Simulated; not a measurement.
Harmonic frequencies (cm⁻¹) at PBE0-D4/def2-TZVP from the program: 33, 50, 106, 163, 164, 271, 301, 314, 397, 439, 476, 580, 591, 665, 701, 778, 870, 889, 921, 1273, 1453, 1455, 1865, 1878, 1884, 2166, 2171, 3049, 3132, 3135.

Each molecule was computed in one conformer, which needn't be the lowest.

**Question.** Which molecule is it?
A. `C[SiH2][AlH][AlH2]`
B. `OB1OCCS1`
C. `B[N]([SiH3])[Al]([F])[GaH2]`
D. `C[CH]1[CH2][SbH]1`

**Answer.** A.

Wall times of runs on species here: PBE0-D4/def2-TZVP vibrational analysis (4 runs), 88 s to 2 min each. They ran on 2 to 4 threads of AMD EPYC 7R13 or Intel Xeon Platinum 8581C (where recorded), plus one NVIDIA H100 GPU for one of the runs. Some shared hosts and GPUs; development build.
